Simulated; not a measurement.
Au(NCMe)Cl (C2H3AuClN). Charge 0, multiplicity 1. Geometry relaxed at PBE0-D4/def2-SVP.

```tsv
atom	x (Å)	y (Å)	z (Å)
Au1	-1.301	-2.416	0.506
N2	-0.373	-0.699	0.157
C3	0.162	0.300	-0.056
C4	0.836	1.552	-0.323
H5	0.309	2.098	-1.120
H6	1.870	1.360	-0.644
H7	0.851	2.171	0.586
Cl8	-2.354	-4.365	0.895
```

In the def2 sets Au takes a core potential; there is no spin–orbit coupling.

Estimate the harmonic wavenumbers at RKS PBE0-D4/def2-SVP (unscaled). Is this a minimum?

56, 56, 194, 194, 303, 383, 422, 422, 1002, 1029, 1029, 1381, 1430, 1430, 2447, 3073, 3181, 3181 cm⁻¹. Yes, no mode is imaginary beyond noise. Zero-point energy 126.9 kJ/mol. Run time 46 s (4 threads of Arm Neoverse V2 on a shared host).
